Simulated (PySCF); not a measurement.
## Calculated NMR parameters of CO[Si@@H]1C=C(F)[SiH2]O1

```
Formula                               : C3H7FO2Si2
SMILES                                : CO[Si@@H]1C=C(F)[SiH2]O1
InChI                                 : InChI=1S/C3H7FO2Si2/c1-5-8-2-3(4)7-6-8/h2,8H,7H2,1H3/t8-/m0/s1
Point group of the computed structure : C1
Degrees of unsaturation               : 2
Carbon signals                        : 3
Proton signals                        : 5
```

Atom-mapped SMILES (the numbers label the heavy atoms): `[CH3:1][O:2][Si@@H:3]1[CH:4]=[C:5]([F:6])[SiH2:7][O:8]1`. Each H is labelled by its parent atom. Ha(Si7) is cis to O2 on the ring; Hb(Si7) is trans to O2 on the ring.

PySCF 2.14.0 with density-fitted response routines calculation with structure optimised with GFN2-xTB and shieldings: GIAO PBE0/pcSseg-1; relativity neglected, one averaged value for each set of equivalent atoms, no solvent, a single conformation.

Scale: 1H and 13C and 29Si vs TMS; 19F vs CFCl3; 17O vs H2O (reference shieldings calculated alike).

| carbon | δC, type | δH (multiplicity) | HMBC from (2–3 bonds) | span of the C tensor (ppm) |
| --- | --- | --- | --- | --- |
| C1 | 52.8, CH3 | 4.06 (s) | H(Si3) | 78 |
| C4 | 125.1, CH | 6.13 (m) | H(Si3), Ha(Si7), Hb(Si7) | 213 |
| C5 | 192.2, C | – | H(C4), H(Si3), Ha(Si7), Hb(Si7) | 170 |

Other nuclei:
```csv
atoms,nucleus,environment,δ (ppm),σ (ppm)
H(Si3),1H,"hydrogen on a silicon bonded to C, 2 O, in a 5-membered ring",5.23,26.48
Ha(Si7),1H,"hydrogen on a silicon bonded to C, O, in a 5-membered ring",5.21,26.51
Hb(Si7),1H,"hydrogen on a silicon bonded to C, O, in a 5-membered ring",5.12,26.60
F6,19F,vinylic fluorine,-76.7,247.7
Si3,29Si,"silicon bonded to C, 2 O, H, in a 5-membered ring",-23.6,372.7
Si7,29Si,"silicon bonded to C, O, 2 H, in a 5-membered ring",-31.5,380.6
O8,17O,"oxygen bonded to 2 Si, in a 5-membered ring",54.0,282.0
O2,17O,"oxygen bonded to C, Si",44.4,291.7
```

- Carbon types of the structure: 1 × C, 1 × CH, 1 × CH3, leaving 3 H on heteroatoms.
- δC 192.2: fully substituted alkene carbon.
- δC 125.1: alkene CH; as expected for a trigonal carbon in a double bond.
- δC 52.8: methyl carbon bonded to O; the inductive effect lowers its shielding.
- δH 6.13: hydrogen on an alkene CH; olefinic region.
- δH 4.06: hydrogen on a methyl carbon bonded to O; its carbon carries O, an electronegative neighbour.

Splittings by 19F in the carbon and heteronuclear signals aren't shown, as no couplings were computed. Shifts are as computed. Against solution values, carbons near 30 ppm lie about +3 ppm off and those near 130 ppm about +5 ppm. Of 1309 compounds with measured shifts, 239 miss one by over three times the rms of a fit or turn the order of signals round; such compounds aren't used in these exercises. Unscaled 19F shifts against computed CFCl3 carry errors that often reach 10 to 50 ppm. Experimental scales use liquid or dissolved standards, which lie at an offset from isolated H2O (liquid H2O: subtract about 36 ppm). No couplings were computed; multiplicities are counted from neighbouring protons, with m where these are inequivalent, close in shift, in a saturated or five-membered ring or joined by F or P, and br s for small geminal =CH2 splittings.

The PBE0/pcSseg-1 NMR shielding run behind this (15 atoms in its input) took 31 s on one thread of Arm Neoverse V1, with a peak memory of 0.89 GiB. The host was shared with other jobs.
